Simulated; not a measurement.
Values are calculated unless marked as measured or tabulated.
Species: the actinium ion Ac30+. Configuration: [Kr] 4d10 4f13.

Level of theory: Dirac Kohn-Sham, relativistic LDA (MacDonald-Vosko exchange, VWN5 correlation), spin-unpolarised, spherical densities, finite nucleus; open shells fill j = l - 1/2 first; Fermi nuclear charge, rms radius 5.6697 fm (a radial shooting solver on a logarithmic mesh with Libxc functionals).

Energy parts (eV):
part                       energy
total                  -688003.24
kinetic                 825221.71
electron-nucleus      -1708334.61
Hartree                 204445.83
exchange-correlation     -9336.17

Orbitals (lengths in bohr, moments of r in powers of bohr; <r^-3> diverges for s and p1/2):
[
 {"orbital": "1s1/2", "occ.": "2", "eigenvalue (eV)": "-106843.5", "<r^-3>": "-"},
 {"orbital": "2s1/2", "occ.": "2", "eigenvalue (eV)": "-20445.95", "<r^-3>": "-"},
 {"orbital": "2p1/2", "occ.": "2", "eigenvalue (eV)": "-19755.23", "<r^-3>": "-"},
 {"orbital": "2p3/2", "occ.": "4", "eigenvalue (eV)": "-16551.69", "<r^-3>": "31040"},
 {"orbital": "3s1/2", "occ.": "2", "eigenvalue (eV)": "-5743.082", "<r^-3>": "-"},
 {"orbital": "3p1/2", "occ.": "2", "eigenvalue (eV)": "-5424.950", "<r^-3>": "-"},
 {"orbital": "3p3/2", "occ.": "4", "eigenvalue (eV)": "-4689.751", "<r^-3>": "7625"},
 {"orbital": "3d3/2", "occ.": "4", "eigenvalue (eV)": "-4173.558", "<r^-3>": "1358"},
 {"orbital": "3d5/2", "occ.": "6", "eigenvalue (eV)": "-4020.433", "<r^-3>": "1066"},
 {"orbital": "4s1/2", "occ.": "2", "eigenvalue (eV)": "-2040.703", "<r^-3>": "-"},
 {"orbital": "4p1/2", "occ.": "2", "eigenvalue (eV)": "-1897.299", "<r^-3>": "-"},
 {"orbital": "4p3/2", "occ.": "4", "eigenvalue (eV)": "-1702.057", "<r^-3>": "2054"},
 {"orbital": "4d3/2", "occ.": "4", "eigenvalue (eV)": "-1469.403", "<r^-3>": "344.9"},
 {"orbital": "4d5/2", "occ.": "6", "eigenvalue (eV)": "-1432.026", "<r^-3>": "265.0"},
 {"orbital": "4f5/2", "occ.": "6", "eigenvalue (eV)": "-1126.531", "<r^-3>": "66.24"},
 {"orbital": "4f7/2", "occ.": "7", "eigenvalue (eV)": "-1116.559", "<r^-3>": "62.46"}
]

The highest occupied level is 4f7/2 at -1116.6 eV. For comparison, the ionisation energy in NIST's Atomic Spectra Database is 1100 eV (theoretical). In exact Kohn-Sham theory the highest level is minus the ionisation energy, but local and semilocal functionals leave it too shallow, through self-interaction and a potential that decays too fast; potentials with the right tail come closer. The density falls to 0.001 e/bohr^3 at r = 1.16 bohr. Summed over all electrons, <r^2> = 5.072 bohr^2, which gives a Langevin (diamagnetic) susceptibility term of -4.02 x 10^-6 cm^3/mol. The electron density at the nucleus is 4.753e+06 e/bohr^3.

Beside tabulated values, note that spin-unpolarised runs miss the spin-polarisation part of the exchange energy of open shells.

Timing: the run behind this took 0.11 s of wall time on one thread (processor not recorded).
